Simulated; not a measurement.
Cost against result

The pair of Ag⁺ (SMILES [Ag+], atom 1) and CH2O2 (SMILES OC=O, atoms 2–6), both closed shells, in one local arrangement (a lower one may exist), relaxed at PBE0-D4/def2-TZVP:

| atom | x (Å) | y (Å) | z (Å) |
| --- | --- | --- | --- |
| Ag1 | 0.4401 | -0.4143 | -2.6133 |
| O2 | 0.1192 | 0.9809 | 0.2852 |
| C3 | -0.1300 | -0.2973 | 0.3914 |
| O4 | -0.0705 | -1.0308 | -0.5739 |
| H5 | 0.0361 | 1.4491 | 1.1292 |
| H6 | -0.3950 | -0.6876 | 1.3813 |

Interaction energies are counterpoise-corrected; the time is that of the whole pair.

Program: an electronic-structure code. Basis: as named in each row. Cores are frozen in the correlated methods. Filled d shells of the heavier atoms are correlated. Core potentials replace the inner electrons of the atoms past krypton. B3LYP uses VWN-RPA correlation. Extrapolation: Hartree–Fock as exp(−7.88 √X), correlation as X^−2.97.

Times are rough, for one single point on 4 threads of a shared host (Intel Xeon 6975P-C).

The estimate by CCSD(T) at an estimated basis limit (MP2 extrapolated from triple and quadruple zeta, plus CCSD(T) − MP2 in triple zeta) is -1.744 eV.

```
   method        basis  time (s)  interaction energy (eV)  method less estimate
    SPW92     def2-SVP   under 1                   -2.391                -0.647
   PBE-D4     def2-SVP   under 1                   -1.984                -0.240
  PBE0-D4     def2-SVP   under 1                   -1.853                -0.109
   PBE-D4  def2-TZVPPD   under 1                   -1.904                -0.160
revPBE-D4  def2-TZVPPD   under 1                   -1.779                -0.035
  BLYP-D4  def2-TZVPPD         1                   -1.905                -0.161
  PBE0-D4  def2-TZVPPD         1                   -1.785                -0.041
 B3LYP-D4  def2-TZVPPD         1                   -1.827                -0.083
 HSE06-D4  def2-TZVPPD         1                   -1.781                -0.037
  wB97M-V     def2-SVP         1                   -1.807                -0.063
r2SCAN-D4  def2-TZVPPD         2                   -1.935                -0.191
  CCSD(T)     def2-SVP         2                   -1.578                 0.166
   B2PLYP  def2-TZVPPD         2                   -1.705                 0.039
  wB97X-V  def2-TZVPPD         3                   -1.740                 0.004
   B97M-V  def2-TZVPPD         3                   -1.855                -0.111
  wB97M-V  def2-TZVPPD         3                   -1.729                 0.015
      MP2  def2-QZVPPD         6                   -1.724                 0.020
  CCSD(T)  def2-TZVPPD        34                   -1.609                 0.135
```

No T1 diagnostic of these runs exceeds 0.018.
